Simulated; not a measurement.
[closo-3-(CN)B8H7]2- (CH₇B₈N²⁻), relaxed as a singlet with RKS PBE0-D4/def2-SVPD, starting from the GFN2-xTB geometry. Force threshold 0.02 eV/Å.

A multiply charged anion in the gas phase is held together partly by the finite basis. The highest occupied level of the charge -2 singlet lies above zero (up to 2.55 eV). The electron is either unbound and held by the finite basis, or the level is raised by self-interaction error. Another isomer (singlet) lies 0.13 eV lower at PBE0-D4/def2-TZVPD; other spin states weren't run for this one.

Start:

| atom | x (Å) | y (Å) | z (Å) |
| --- | --- | --- | --- |
| B1 | -0.478 | -0.736 | -1.224 |
| B2 | -1.200 | -0.880 | 0.222 |
| B3 | 1.143 | 0.682 | 0.634 |
| B4 | -0.018 | 1.703 | 0.159 |
| B5 | 0.607 | -0.848 | 0.224 |
| B6 | -1.218 | 0.762 | -0.531 |
| B7 | 0.570 | 0.564 | -1.097 |
| B8 | -0.562 | 0.335 | 1.185 |
| C9 | 1.440 | -2.055 | 0.523 |
| N10 | 2.122 | -2.978 | 0.774 |
| H11 | -0.637 | -1.402 | -2.246 |
| H12 | -2.053 | -1.684 | 0.594 |
| H13 | 2.211 | 0.927 | 1.189 |
| H14 | -0.047 | 2.931 | 0.266 |
| H15 | -2.258 | 1.236 | -1.000 |
| H16 | 1.281 | 0.942 | -2.032 |
| H17 | -0.901 | 0.499 | 2.360 |

```tsv
step	energy (eV)	largest force component (eV/Å)	SCF passes
1	-8037.9632	2.426	20
2	-8038.0677	0.819	22
3	-8038.0989	0.097	22
4	-8038.1027	0.090	21
5	-8038.1042	0.041	21
6	-8038.1043	0.020	23
7	-8038.1043	0.001	14
```

Force components are those of the run's own axes.

End:

```tsv
atom	x (Å)	y (Å)	z (Å)
B1	-0.510	-0.759	-1.239
B2	-1.231	-0.902	0.207
B3	1.158	0.726	0.649
B4	-0.006	1.744	0.169
B5	0.574	-0.823	0.205
B6	-1.218	0.751	-0.533
B7	0.577	0.567	-1.072
B8	-0.544	0.345	1.178
C9	1.470	-2.059	0.530
N10	2.144	-2.979	0.775
H11	-0.622	-1.395	-2.270
H12	-2.066	-1.681	0.626
H13	2.225	0.907	1.199
H14	-0.077	2.957	0.253
H15	-2.228	1.271	-0.985
H16	1.265	0.881	-2.030
H17	-0.912	0.450	2.338
```

By distances, no bond broke or formed. The bond that changes most is B5–C9, from 1.50 to 1.56 Å (atoms count from 1).

No frequencies were taken in this run, so the end may be a saddle point.

Run time 35 s (4 threads of INTEL XEON PLATINUM 8581C on a shared host), peak host memory 1.1 GiB.

Hardware: 4 threads of Intel Xeon Platinum 8581C. The machine was shared with other jobs. The program was a development build.
